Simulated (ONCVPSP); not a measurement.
## cadmium: ONCV pseudisation with LDA (Perdew-Wang 92), fully relativistic reference atom.

Input for ONCVPSP 4.0.1:

```
# ATOM AND REFERENCE CONFIGURATION
# atsym  z   nc   nv     iexc    psfile
  Cd 48.00    6    4  -001012      upf
#
#   n    l    f
    1    0    2.00
    2    0    2.00
    2    1    6.00
    3    0    2.00
    3    1    6.00
    3    2   10.00
    4    0    2.00
    4    1    6.00
    4    2   10.00
    5    0    1.00
#
# PSEUDOPOTENTIAL AND OPTIMIZATION
# lmax
    2
#
#   l,   rc,      ep,       ncon, nbas, qcut
    0    1.50    0.00    3    6    8.80
    1    1.60    0.00    4    8    9.50
    2    1.55    0.00    4    9   11.70
#
# LOCAL POTENTIAL
# lloc, lpopt,  rc(5),   dvloc0
    4    5    1.35    0.00
#
# VANDERBILT-KLEINMAN-BYLANDER PROJECTORs
# l, nproj, debl
    0    2    1.60
    1    3    2.40
    2    2    2.10
#
# MODEL CORE CHARGE
# icmod, fcfact, rcfact
    3    2.50    1.00
#
# LOG DERIVATIVE ANALYSIS
# epsh1, epsh2, depsh
   -6.00    5.00    0.04
#
# OUTPUT GRID
# rlmax, drl
    6.00    0.01
#
# TEST CONFIGURATIONS
# ncnf
    4
# nvcnf
#   n    l    f
    4
    4    0    2.00
    4    1    6.00
    4    2   10.00
    5    0    2.00
#
    4
    4    0    2.00
    4    1    6.00
    4    2   10.00
    5    0    0.00
#
    4
    4    0    2.00
    4    1    6.00
    4    2    9.00
    5    0    0.00
#
    4
    4    0    2.00
    4    1    6.00
    4    2    8.00
    5    0    0.00
#
```

Command:

```bash
oncvpspr.x < Cd.dat > Cd.out
```

Output (shortened: citation, most of the input echo, consistency checks and plot data are left out):

```
ONCVPSP  (Optimized Norm-Conservinng Vanderbilt PSeudopotential)
relativistic version 4.0.1

#   n    l    f        energy (Ha)
    1    0    2.00    -9.7334929D+02
    2    0    2.00    -1.4477618D+02
    2    1    6.00    -1.2781746D+02    -1.3487991D+02
    3    0    2.00    -2.7231452D+01
    3    1    6.00    -2.1999153D+01    -2.3260382D+01
    3    2   10.00    -1.4687355D+01    -1.4943925D+01
    4    0    2.00    -4.2148042D+00
    4    1    6.00    -2.7214119D+00    -2.9381437D+00
    4    2   10.00    -7.5197086D-01    -7.7809543D-01
    5    0    1.00    -4.9429227D-01

Reference configufation results
  iterations    22
  all-electron total energy (Ha)   -5.59063661D+03

Begin loop to  construct optimized pseudo wave functions
and semi-local pseudopoentials for all angular momenta

Calculating optimized projector #   1

 for l=   0

    Fraction of norm inside rc  0.965165
    Optimizing pswf for qcut=   8.80 a_B^-1,  ecut=  38.72 Ha
    Residual kinetic energy error=  2.48D-06 Ha

    Energy error per electron        Cutoff
         Ha          eV             Ha
         0.01000     0.27211       20.23
         0.00100     0.02721       26.65
         0.00010     0.00272       31.58
         0.00001     0.00027       35.59

Calculating optimized projector #   2

 for l=   0

    Fraction of norm inside rc  0.077620
    Optimizing pswf for qcut=   8.80 a_B^-1,  ecut=  38.72 Ha
    Residual kinetic energy error=  8.64D-07 Ha

    Energy error per electron        Cutoff
         Ha          eV             Ha
         0.01000     0.27211       15.54
         0.00100     0.02721       24.46
         0.00010     0.00272       30.15
         0.00001     0.00027       34.46

WARNING wellstate: negative energy specified for n= 5 l=  1
WARNING scattering state with energy  0.25000000
WARNING will be used for the first projector

   Wellstate for l =  1  n =  6 kap= -2
     eigenvalue =   0.2500
     asymptotic potential =   0.7500
     half-point radius =  6.2542

   Wellstate for l =  1  n =  7 kap= -2
     eigenvalue =   2.6500
     asymptotic potential =   3.1500
     half-point radius =  3.6239

Calculating optimized projector #   1

 for l=   1

    Fraction of norm inside rc  0.947361
    Optimizing pswf for qcut=   9.49 a_B^-1,  ecut=  45.04 Ha
    Residual kinetic energy error=  1.82D-08 Ha

    Energy error per electron        Cutoff
         Ha          eV             Ha
         0.01000     0.27211       16.42
         0.00100     0.02721       20.83
         0.00010     0.00272       24.62
         0.00001     0.00027       27.29

Calculating optimized projector #   2

 for l=   1

    Fraction of norm inside rc  0.038645
    Optimizing pswf for qcut=   9.49 a_B^-1,  ecut=  45.04 Ha
    Residual kinetic energy error=  6.77D-08 Ha

    Energy error per electron        Cutoff
         Ha          eV             Ha
         0.01000     0.27211       11.57
         0.00100     0.02721       16.16
         0.00010     0.00272       19.93
         0.00001     0.00027       30.38

Calculating optimized projector #   3

 for l=   1

    Fraction of norm inside rc  0.078717
    Optimizing pswf for qcut=   9.49 a_B^-1,  ecut=  45.04 Ha
    Residual kinetic energy error=  7.78D-07 Ha

    Energy error per electron        Cutoff
         Ha          eV             Ha
         0.01000     0.27211       14.07
         0.00100     0.02721       18.30
         0.00010     0.00272       29.70
         0.00001     0.00027       38.74

   Wellstate for l =  1  n =  6 kap=  1
     eigenvalue =  -0.5381

   Wellstate for l =  1  n =  7 kap=  1
     eigenvalue =   2.6384

Calculating optimized projector #   1

 for l=   1

    Fraction of norm inside rc  0.957791
    Optimizing pswf for qcut=   9.49 a_B^-1,  ecut=  45.04 Ha
    Residual kinetic energy error=  1.14D-08 Ha

    Energy error per electron        Cutoff
         Ha          eV             Ha
         0.01000     0.27211       17.96
         0.00100     0.02721       22.86
         0.00010     0.00272       27.27
         0.00001     0.00027       30.97

Calculating optimized projector #   2

 for l=   1

    Fraction of norm inside rc  0.041835
    Optimizing pswf for qcut=   9.49 a_B^-1,  ecut=  45.04 Ha
    Residual kinetic energy error=  6.12D-08 Ha

    Energy error per electron        Cutoff
         Ha          eV             Ha
         0.01000     0.27211       12.51
         0.00100     0.02721       17.51
         0.00010     0.00272       21.54
         0.00001     0.00027       25.61

Calculating optimized projector #   3

 for l=   1

    Fraction of norm inside rc  0.083437
    Optimizing pswf for qcut=   9.49 a_B^-1,  ecut=  45.04 Ha
    Residual kinetic energy error=  7.16D-07 Ha

    Energy error per electron        Cutoff
         Ha          eV             Ha
         0.01000     0.27211       15.14
         0.00100     0.02721       19.44
         0.00010     0.00272       23.69
         0.00001     0.00027       37.84

   Wellstate for l =  2  n =  6 kap= -3
     eigenvalue =   1.3480
     asymptotic potential =   1.8480
     half-point radius =  4.0256

Calculating optimized projector #   1

 for l=   2

    Fraction of norm inside rc  0.742194
    Optimizing pswf for qcut=  11.71 a_B^-1,  ecut=  68.60 Ha
    Residual kinetic energy error=  3.68D-09 Ha

    Energy error per electron        Cutoff
         Ha          eV             Ha
         0.01000     0.27211       29.39
         0.00100     0.02721       38.10
         0.00010     0.00272       45.59
         0.00001     0.00027       52.21

Calculating optimized projector #   2

 for l=   2

    Fraction of norm inside rc  0.063289
    Optimizing pswf for qcut=  11.71 a_B^-1,  ecut=  68.60 Ha
    Residual kinetic energy error=  1.42D-09 Ha

    Energy error per electron        Cutoff
         Ha          eV             Ha
         0.01000     0.27211       24.72
         0.00100     0.02721       34.32
         0.00010     0.00272       42.87
         0.00001     0.00027       50.28

   Wellstate for l =  2  n =  6 kap=  2
     eigenvalue =   1.3219

Calculating optimized projector #   1

 for l=   2

    Fraction of norm inside rc  0.753568
    Optimizing pswf for qcut=  11.71 a_B^-1,  ecut=  68.60 Ha
    Residual kinetic energy error=  3.91D-09 Ha

    Energy error per electron        Cutoff
         Ha          eV             Ha
         0.01000     0.27211       29.84
         0.00100     0.02721       38.54
         0.00010     0.00272       45.98
         0.00001     0.00027       52.55

Calculating optimized projector #   2

 for l=   2

    Fraction of norm inside rc  0.062986
    Optimizing pswf for qcut=  11.71 a_B^-1,  ecut=  68.60 Ha
    Residual kinetic energy error=  1.59D-09 Ha

    Energy error per electron        Cutoff
         Ha          eV             Ha
         0.01000     0.27211       25.08
         0.00100     0.02721       34.75
         0.00010     0.00272       43.27
         0.00001     0.00027       50.62

Construct Vanderbilt / Kleinmman-Bylander projectors

B matrix Hermiticity error, ll=  0  kap= -1
   1   2    5.6258D-04

  Orthonormal projector coefficients  1.0819E+01  1.3131E+00

B matrix Hermiticity error, ll=  1  kap= -2
   1   2   -2.8070D-04
   1   3    6.2368D-04
   2   3    8.4298D-05

  Orthonormal projector coefficients  5.5814E+00  8.3670E-01 -4.3563E-02

B matrix Hermiticity error, ll=  1  kap=  1
   1   2   -3.0833D-04
   1   3    6.7099D-04
   2   3    8.7165D-05

  Orthonormal projector coefficients  5.1647E+00  7.1623E-01 -1.0046E-01

B matrix Hermiticity error, ll=  2  kap= -3
   1   2   -2.2226D-04

  Orthonormal projector coefficients -1.9505E+00 -3.8873E-01

B matrix Hermiticity error, ll=  2  kap=  2
   1   2   -2.2696D-04

  Orthonormal projector coefficients -2.0898E+00 -4.0885E-01

 Orthonormal scalar projector coefficients, l =  1
  5.4335E+00  7.9558E-01 -4.9608E-02 -3.1622E-03  1.7635E-04  2.4298E-06

 Orthonormal spin-orbit projector coefficients, l =  1
  4.9767E-01 -1.8034E-01  7.7923E-02  3.0726E-03 -2.2917E-03 -4.7200E-05

 Orthonormal scalar projector coefficients, l =  2
 -2.0062E+00 -3.9674E-01 -6.5759E-05 -2.0636E-07

 Orthonormal spin-orbit projector coefficients, l =  2
  5.6309E-02  9.0288E-03 -1.5873E-03 -5.9483E-06

Model core correction analysis
  based on d2Exc/dn_idn_j

d2excae - all-electron derivatives

   -2.459295D-02   -2.232544D-02   -1.533899D-02   -1.876629D-03
   -2.232548D-02   -2.098905D-02   -1.553741D-02   -2.347016D-03
   -1.533905D-02   -1.553744D-02   -1.461649D-02   -6.588531D-03
   -1.876625D-03   -2.346964D-03   -6.587208D-03   -2.761657D-02

d2excps - pseudofunction derivatives with no core correction

   -4.128842D-02   -3.493284D-02   -2.230180D-02   -3.414806D-03
   -3.493334D-02   -3.214985D-02   -2.288363D-02   -3.636935D-03
   -2.230211D-02   -2.288378D-02   -2.109536D-02   -8.696011D-03
   -3.414963D-03   -3.636829D-03   -8.693327D-03   -3.375145D-02

rms 2nd derivative error    7.994755E-03

rmatch, rhocmatch    0.5811   32.5141

Teter function model core charge with specified parameters

d2excps - pseudofunction derivatives with core correction

   -3.660195D-02   -3.274836D-02   -2.172361D-02   -2.946575D-03
   -3.274850D-02   -3.091745D-02   -2.251097D-02   -3.423501D-03
   -2.172381D-02   -2.251109D-02   -2.096667D-02   -8.641327D-03
   -2.946587D-03   -3.423382D-03   -8.638643D-03   -3.370446D-02

rms 2nd derivative error    6.751265E-03

Pseudoatom total energy -168.030749

Diagnostic tests using Vanderbilt-Kleinman-Bylander pseudopotentials
  relativistic with J = L +/- 1/2 projectors

   l  kap   rcore       rmatch      e in        delta e    norm test   slope test

   0  -1   1.5042447   1.5499168  -4.2148042   0.0000134   1.0001429   1.0001246
   0  -1   1.5042447   1.5499168  -0.4942923   0.0000108   1.0000699   1.0000361

   1  -2   1.6065575   1.6553360  -2.7214119  -0.0000023   1.0002151   1.0002152
   1   1   1.6065575   1.6553360  -2.9381437   0.0000020   1.0002300   1.0002198
   1  -2   1.6065575   1.6553360   0.2500000   0.0000343   1.0002847   1.0002847
   1   1   1.6065575   1.6553360   0.2384164   0.0000406   1.0002697   1.0002697
   1  -2   1.6065575   1.6553360   2.6500000   0.0000909   1.0003155   1.0003155
   1   1   1.6065575   1.6553360   2.6298968   0.0000892   1.0003140   1.0003140

   2  -3   1.5592163   1.6065575  -0.7519709  -0.0000266   1.0001215   1.0001290
   2   2   1.5592163   1.6065575  -0.7780954  -0.0000116   1.0001329   1.0001071
   2  -3   1.5592163   1.6065575   1.3480291  -0.0000258   1.0003402   1.0003402
   2   2   1.5592163   1.6065575   1.3432512  -0.0000112   1.0003320   1.0003320

Diagnostic tests using Vanderbilt-Kleinman-Bylander pseudopotentials
  relativistic with scalar and spin-orbit non-local projectors

   l  kap   rcore       rmatch      e in        delta e    norm test   slope test

   0  -1   1.5042447   1.5499168  -4.2148042   0.0000134   1.0001429   1.0001246
   0  -1   1.5042447   1.5499168  -0.4942923   0.0000108   1.0000699   1.0000361

   1  -2   1.6065575   1.6553360  -2.7214119   0.0005967   0.9999004   1.0000675
   1   1   1.6065575   1.6553360  -2.9381437   0.0006272   0.9999049   1.0000510
   1  -2   1.6065575   1.6553360   0.2500000   0.0008344   1.0003991   1.0003991
   1   1   1.6065575   1.6553360   0.2384164   0.0007189   1.0003776   1.0003776
   1  -2   1.6065575   1.6553360   2.6500000   0.0004610   1.0003851   1.0003851
   1   1   1.6065575   1.6553360   2.6298968   0.0003784   1.0003767   1.0003767

   2  -3   1.5592163   1.6065575  -0.7519709  -0.0000110   1.0001212   1.0001484
   2   2   1.5592163   1.6065575  -0.7780954   0.0000033   1.0001323   1.0001243
   2  -3   1.5592163   1.6065575   1.3480291  -0.0000223   1.0003436   1.0003436
   2   2   1.5592163   1.6065575   1.3432512  -0.0000083   1.0003353   1.0003353

Ghost test for J = L + 1/2

 Testing for bound ghosts
   n   l    E NL Schr. Eq   E Basis Diag.   E Cutoff

   1   0       -4.214791       -4.214788     57.05
   2   0       -0.494281       -0.445917     57.05

   2   1       -2.721414       -2.721414    153.96

   3   2       -0.751997       -0.751090    182.45

 Testing for highly-localized positive-energy ghosts
       l    <radius>/rc     E Basis Diag.   E Cutoff

       0        0.993188       14.354539     57.05  WARNING - GHOST(+)

Ghost test for J = L - 1/2

 Testing for bound ghosts
   n   l    E NL Schr. Eq   E Basis Diag.   E Cutoff

   1   0       -4.214791       -4.214788     57.05
   2   0       -0.494281       -0.445917     57.05

   2   1       -2.938142       -2.938141    153.96

   3   2       -0.778107       -0.777326    182.45

 Testing for highly-localized positive-energy ghosts
       l    <radius>/rc     E Basis Diag.   E Cutoff

       0        0.993188       14.354539     57.05  WARNING - GHOST(+)

Test configuration 0

   n   l kap    f        eae           eps        diff
   1   0  -1  2.0000 -973.34928910
   2   0  -1  2.0000 -144.77618002
   2   1  -2  4.0000 -127.81745593
   2   1   1  2.0000 -134.87990773
   3   0  -1  2.0000  -27.23145211
   3   1  -2  4.0000  -21.99915339
   3   1   1  2.0000  -23.26038199
   3   2  -3  6.0000  -14.68735535
   3   2   2  4.0000  -14.94392467
   4   0  -1  2.0000   -4.21480424   -4.21479088    1.34E-05
   4   1  -2  4.0000   -2.72141192   -2.72141422   -2.30E-06
   4   1   1  2.0000   -2.93814372   -2.93814168    2.04E-06
   4   2  -3  6.0000   -0.75197086   -0.75199746   -2.66E-05
   4   2   2  4.0000   -0.77809543   -0.77810701   -1.16E-05
   5   0  -1  1.0000   -0.49429227   -0.49428150    1.08E-05

    Total energies and differences
      AE_ref= -5.59063661E+03  AE_tst= -5.59063661E+03  dif=  0.00E+00
      PS_ref= -1.68030749E+02  PS_tst= -1.68030749E+02  dif=  2.84E-14
      PSP excitation error= -2.84E-14

Test configuration 1

   n   l kap    f        eae           eps        diff
   1   0  -1  2.0000 -973.02113140
   2   0  -1  2.0000 -144.45168092
   2   1  -2  4.0000 -127.49276763
   2   1   1  2.0000 -134.55512407
   3   0  -1  2.0000  -26.90596749
   3   1  -2  4.0000  -21.67367208
   3   1   1  2.0000  -22.93492497
   3   2  -3  6.0000  -14.36218671
   3   2   2  4.0000  -14.61877029
   4   0  -1  2.0000   -3.88727563   -3.88673721    5.38E-04
   4   1  -2  4.0000   -2.39337800   -2.39321090    1.67E-04
   4   1   1  2.0000   -2.61027737   -2.61002976    2.48E-04
   4   2  -3  6.0000   -0.42699638   -0.42704358   -4.72E-05
   4   2   2  4.0000   -0.45280515   -0.45282816   -2.30E-05
   5   0  -1  2.0000   -0.21884925   -0.21882721    2.20E-05

    Total energies and differences
      AE_ref= -5.59063661E+03  AE_tst= -5.59099025E+03  dif= -3.54E-01
      PS_ref= -1.68030749E+02  PS_tst= -1.68384366E+02  dif= -3.54E-01
      PSP excitation error= -2.04E-05

Test configuration 2

   n   l kap    f        eae           eps        diff
   1   0  -1  2.0000 -973.72310918
   2   0  -1  2.0000 -145.14440867
   2   1  -2  4.0000 -128.18597840
   2   1   1  2.0000 -135.24857843
   3   0  -1  2.0000  -27.60077540
   3   1  -2  4.0000  -22.36846578
   3   1   1  2.0000  -23.62967717
   3   2  -3  6.0000  -15.05624605
   3   2   2  4.0000  -15.31280020
   4   0  -1  2.0000   -4.58587222   -4.58677329   -9.01E-04
   4   1  -2  4.0000   -3.09278073   -3.09312437   -3.44E-04
   4   1   1  2.0000   -3.30941481   -3.30986978   -4.55E-04
   4   2  -3  6.0000   -1.11781173   -1.11785239   -4.07E-05
   4   2   2  4.0000   -1.14439704   -1.14443632   -3.93E-05
   5   0  -1  0.0000   -0.79557780   -0.79557780    0.00E+00

    Total energies and differences
      AE_ref= -5.59063661E+03  AE_tst= -5.58999294E+03  dif=  6.44E-01
      PS_ref= -1.68030749E+02  PS_tst= -1.67387060E+02  dif=  6.44E-01
      PSP excitation error= -2.14E-05

Test configuration 3

   n   l kap    f        eae           eps        diff
   1   0  -1  2.0000 -974.35647875
   2   0  -1  2.0000 -145.78366687
   2   1  -2  4.0000 -128.82491276
   2   1   1  2.0000 -135.88737670
   3   0  -1  2.0000  -28.23376393
   3   1  -2  4.0000  -23.00137645
   3   1   1  2.0000  -24.26286657
   3   2  -3  6.0000  -15.69032317
   3   2   2  4.0000  -15.94697908
   4   0  -1  2.0000   -5.19446291   -5.19533162   -8.69E-04
   4   1  -2  4.0000   -3.69163022   -3.69205621   -4.26E-04
   4   1   1  2.0000   -3.91155010   -3.91196330   -4.13E-04
   4   2  -3  5.4000   -1.68084454   -1.68065237    1.92E-04
   4   2   2  3.6000   -1.70951791   -1.70929685    2.21E-04
   5   0  -1  0.0000   -1.19713828   -1.19713828    0.00E+00

    Total energies and differences
      AE_ref= -5.59063661E+03  AE_tst= -5.58858695E+03  dif=  2.05E+00
      PS_ref= -1.68030749E+02  PS_tst= -1.65981112E+02  dif=  2.05E+00
      PSP excitation error=  2.97E-05

Test configuration 4

   n   l kap    f        eae           eps        diff
   1   0  -1  2.0000 -975.05867529
   2   0  -1  2.0000 -146.49315663
   2   1  -2  4.0000 -129.53409985
   2   1   1  2.0000 -136.59642378
   3   0  -1  2.0000  -28.93237059
   3   1  -2  4.0000  -23.69985288
   3   1   1  2.0000  -24.96183243
   3   2  -3  6.0000  -16.39064765
   3   2   2  4.0000  -16.64747829
   4   0  -1  2.0000   -5.85586508   -5.85672266   -8.58E-04
   4   1  -2  4.0000   -4.34077487   -4.34114917   -3.74E-04
   4   1   1  2.0000   -4.56487092   -4.56506516   -1.94E-04
   4   2  -3  4.8000   -2.29236853   -2.29144995    9.19E-04
   4   2   2  3.2000   -2.32319221   -2.32220218    9.90E-04
   5   0  -1  0.0000   -1.63345960   -1.63345960    0.00E+00

    Total energies and differences
      AE_ref= -5.59063661E+03  AE_tst= -5.58659218E+03  dif=  4.04E+00
      PS_ref= -1.68030749E+02  PS_tst= -1.63986870E+02  dif=  4.04E+00
      PSP excitation error=  5.52E-04
```

The run took about 8 s on one core of a shared server CPU.
